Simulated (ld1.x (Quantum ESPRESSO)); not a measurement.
# Plane-wave convergence, TM potential for lanthanum

La (Z = 57), norm-conserving Troullier–Martins (Kleinman–Bylander form), made with ld1.x (Quantum ESPRESSO) 7.5 (LDA (PZ), scalar-relativistic). Core [Kr] 4d10, reference 4f0 5s2 5p6 5d1 6s1.5 6p0.5. Waves: 5p (bound): rc 2.05 bohr; 5d (bound): rc 3.55 bohr; 4f (bound, empty): rc 1.00 bohr; 5s (bound): rc 2.00 bohr. Local part: the s channel. Core correction: Bessel-smoothed model core inside 0.85 bohr.

Occupied shells without a wave of their own: 6p, 6s. They enter only through the test configuration that unscreens the potential, and ld1.x also counts them in the model core charge.

The pseudo-atom Hamiltonian at the reference potential is diagonalised in spherical Bessel functions j_l(qr) that vanish at 20 bohr, with q² up to the cutoff. All-electron valence levels (Ry): 5p -1.6928, 6p -0.1241, 5d -0.2693, 4f -0.3784, 5s -2.9129, 6s -0.3047.

**Question.** How do the lowest levels (Ry) of each channel move with the cutoff, and are there ghosts?

**Answer.**

| cutoff (Ry) | p #1 | p #2 | d #1 | d #2 | f #1 | s #1 | s #2 | s #3 | Σ f·Δε (mRy) |
| --- | --- | --- | --- | --- | --- | --- | --- | --- | --- |
| 8 | -1.6464 | -0.1207 | -0.2569 | 0.0256 | 0.0766 | -2.7253 | -0.2931 | -0.0128 | 708.5 |
| 12 | -1.6514 | -0.1214 | -0.2688 | 0.0246 | 0.0765 | -2.8539 | -0.3081 | -0.0155 | 386.6 |
| 18 | -1.6791 | -0.1235 | -0.2692 | 0.0246 | 0.0765 | -2.8977 | -0.3178 | -0.0174 | 116.2 |
| 25 | -1.6910 | -0.1249 | -0.2693 | 0.0246 | 0.0765 | -2.8991 | -0.3184 | -0.0175 | 40.8 |
| 40 | -1.6920 | -0.1251 | -0.2693 | 0.0246 | 0.0765 | -2.9119 | -0.3194 | -0.0177 | 7.4 |
| 50 | -1.6927 | -0.1251 | -0.2693 | 0.0246 | 0.0765 | -2.9123 | -0.3196 | -0.0177 | 1.9 |
| 60 | -1.6928 | -0.1252 | -0.2693 | 0.0246 | 0.0765 | -2.9126 | -0.3196 | -0.0177 | 1.0 |
| 80 | -1.6928 | -0.1252 | -0.2693 | 0.0246 | 0.0764 | -2.9129 | -0.3196 | -0.0177 | 0.1 |
| 400 | -1.6928 | -0.1252 | -0.2693 | 0.0246 | -0.3781 | -2.9129 | -0.3196 | -0.0177 | 0.0 |

Result: no extra level below or beside the all-electron valence levels (p, d, f, s tested); 10 mRy is reached at 40 Ry and 1 mRy at 60 Ry.

The cutoffs count occupied waves only; the empty 4f level needs 230 Ry at the loose tolerance. ld1.x takes every shell without a wave as core, so the model core holds the 6p, 6s electrons as well and exchange and correlation see them twice. This cancels in the reference configuration, but the file is broken for other ones, and its errors say nothing about a proper core correction. Its largest configuration-test error is -1063 meV.

The run behind this needed 2.8 s on one thread (processor not recorded).
